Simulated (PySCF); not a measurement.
## CH2GaNO2

The system: CH2GaNO2, a small molecule; neutral, singlet. The structure, one conformer, was relaxed in the gas phase by PBE0-D3(BJ)/def2-SVP. No frequency run checks that it is a minimum.

SMILES: N#[C][Ga]([OH])[OH]

Coordinates in Å:
```
O1     -0.839    0.852   -1.285
Ga2     0.010    0.149    0.098
O3      0.371    1.159    1.495
C4      0.561   -1.695    0.139
N5      0.873   -2.812    0.135
H6     -1.005    0.247   -2.016
H7      0.060    2.067    1.411
```

Shieldings: GIAO PBE0/pcSseg-2. Shifts are against computed references at the same level: C TMS (σ 184.1 ppm), H TMS (σ 31.24 ppm). Core levels by delta-SCF with SCAN, pcX-2 on the ionised atom and pcseg-1 elsewhere, spin-free X2C; from the vacuum level, for chosen atoms.

Problem. Give the NMR and core-level values of the distinct atoms.

Solution. 
```csv
atoms,bonded to,σ (ppm),δ (ppm),core level (eV)
O1,1 Ga + 1 H,263.1,-,1s 538.80
Ga2,1 C + 2 O,1478.2,-,-
O3,1 Ga + 1 H,280.0,-,1s 538.83
C4,1 Ga + 1 N,59.2,124.9,1s 292.19
N5,1 C,-108.3,-,1s 405.74
H6,1 O,28.79,2.45,-
H7,1 O,29.21,2.03,-
```

Values are those of this one static structure; atoms that internal rotation interchanges would show their mean in an NMR spectrum.

The core-hole states of C4, N5 are spin-contaminated (⟨S²⟩ 0.83, 0.83 against 0.75 for a pure doublet), so those values and differences from them are less sure.

Problem. By CAM-B3LYP/def2-SVPD (TDDFT singlets, Tamm-Dancoff triplets, ionisation by delta-SCF), where does absorption start, and what does vertical ionisation take?

Solution. The first singlet with intensity lies at 7.06 eV (f 0.013); what lies below it is dark. The lowest singlet lies at 6.58 eV (f 0.000), the strongest of the first 6 at 7.13 eV (f 0.025), the lowest triplet at 5.61 eV; vertical ionisation takes 12.23 eV.

Shieldings and excitations lack spin-orbit coupling, which matters at and next to atoms heavier than Zn.
